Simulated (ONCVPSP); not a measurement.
## Pseudopotential generation for Se (Z = 34): ONCV, PBE, fully relativistic.

ONCVPSP 4.0.1 was run on this input:

```
# ATOM AND REFERENCE CONFIGURATION
# atsym  z   nc   nv     iexc    psfile
  Se 34.00    5    3        4      upf
#
#   n    l    f
    1    0    2.00
    2    0    2.00
    2    1    6.00
    3    0    2.00
    3    1    6.00
    3    2   10.00
    4    0    2.00
    4    1    4.00
#
# PSEUDOPOTENTIAL AND OPTIMIZATION
# lmax
    2
#
#   l,   rc,      ep,       ncon, nbas, qcut
    0    1.15    0.00    4    8    6.70
    1    1.45    0.00    3    6    5.70
    2    0.65    0.00    4    9   26.60
#
# LOCAL POTENTIAL
# lloc, lpopt,  rc(5),   dvloc0
    4    5    0.60    1.00
#
# VANDERBILT-KLEINMAN-BYLANDER PROJECTORs
# l, nproj, debl
    0    2    3.90
    1    2    1.90
    2    1    3.30
#
# MODEL CORE CHARGE
# icmod, fcfact, rcfact
    1    0.65    0.00
#
# LOG DERIVATIVE ANALYSIS
# epsh1, epsh2, depsh
   -3.00    5.00    0.02
#
# OUTPUT GRID
# rlmax, drl
    6.00    0.01
#
# TEST CONFIGURATIONS
# ncnf
    4
# nvcnf
#   n    l    f
    3
    3    2   10.00
    4    0    2.00
    4    1    3.00
#
    3
    3    2   10.00
    4    0    2.00
    4    1    2.00
#
    3
    3    2   10.00
    4    0    2.00
    4    1    1.00
#
    3
    3    2   10.00
    4    0    0.00
    4    1    6.00
#
```

Command:

```bash
oncvpspr.x < Se.dat > Se.out
```

Resulting log (shortened: citation, most of the input echo, consistency checks and plot data are left out):

```
ONCVPSP  (Optimized Norm-Conservinng Vanderbilt PSeudopotential)
relativistic version 4.0.1

#   n    l    f        energy (Ha)
    1    0    2.00    -4.5940271D+02
    2    0    2.00    -5.9036368D+01
    2    1    6.00    -5.1425316D+01    -5.2959982D+01
    3    0    2.00    -7.8434056D+00
    3    1    6.00    -5.5498918D+00    -5.7657024D+00
    3    2   10.00    -1.9383292D+00    -1.9712010D+00
    4    0    2.00    -6.3512018D-01
    4    1    4.00    -2.3480642D-01    -2.4859348D-01

Reference configufation results
  iterations    24
  all-electron total energy (Ha)   -2.43011106D+03

Begin loop to  construct optimized pseudo wave functions
and semi-local pseudopoentials for all angular momenta

   Wellstate for l =  0  n =  6 kap= -1
     eigenvalue =   3.2649
     asymptotic potential =   3.7649
     half-point radius =  2.8958

Calculating optimized projector #   1

 for l=   0

    Fraction of norm inside rc  0.138209
    Optimizing pswf for qcut=   6.72 a_B^-1,  ecut=  22.56 Ha

optimize: ERROR ps0norm > uunorm, code will stop
```

The run stopped because the continuity conditions at rc already need more norm inside rc than the all-electron wave has, so norm conservation cannot be met.

The run took about 0.24 s on one core of a shared server CPU.
